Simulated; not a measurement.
The numbers below are computed, except where a source is named.
Fl I, 114 electrons, occupied as [Rn] 5f14 6d10 7s2 7p1.75 7d0.25 (fractional occupations, a model configuration). Code: a radial shooting solver on a logarithmic mesh with Libxc functionals. Model: scalar-relativistic Kohn-Sham, PBE, spin-polarised, spherical densities, point nucleus; open shells are filled with parallel spins first (spin-orbit coupling, left out, can overturn this in heavy ions).

Local quantities along the radius. ELF = 1/(1 + alpha^2) is the electron localisation function; alpha = (tau - tau_W)/tau_unif compares the Pauli kinetic energy density with that of the uniform gas (summed over spins); -r V(r) is the screened charge that the Kohn-Sham potential of spin up presents (atomic units). tau is taken from the large components.

r (bohr)	ELF	alpha	-r V(r)
0.0009338	1.000	0.01565	113.2
0.001349	0.999	0.02290	112.7
0.001965	0.999	0.03660	112.2
0.002862	0.996	0.06535	111.3
0.004168	0.982	0.1352	110.1
0.006023	0.905	0.3233	108.6
0.008772	0.587	0.8386	106.4
0.01278	0.331	1.423	103.5
0.01861	0.524	0.9531	99.64
0.02688	0.753	0.5721	94.75
0.03916	0.599	0.8184	88.38
0.05703	0.355	1.348	80.49
0.08306	0.669	0.7032	71.20
0.12	0.492	1.016	60.79
0.1748	0.487	1.027	49.41
0.2546	0.662	0.7147	38.10
0.3708	0.308	1.498	27.64
0.5357	0.649	0.7353	18.70
0.7802	0.443	1.122	11.37
1.136	0.546	0.9124	6.441
1.655	0.525	0.9507	3.415
2.41	0.426	1.161	1.879
3.483	0.381	1.275	1.176
5.072	0.278	1.613	0.7509
7.387	0.009	10.27	0.5666
10.76	0.002	22.42	-0.2654
15.55	0.012	9.009	0.4703
22.64	0.010	10.12	0.3772
32.98	0.001	28.74	0.3063

On this mesh the ELF has minima near r = 0.013, 0.057, 0.15, 0.37, 0.78 bohr, which separate the shells, and maxima near 0.027 (0.75), 0.100 (0.67), 0.21 (0.68), 0.54 (0.65), 1.4 (0.56).

Time and hardware: the calculation behind this needed 1.5 s on one thread of Arm Neoverse N1. The host was shared with other jobs.
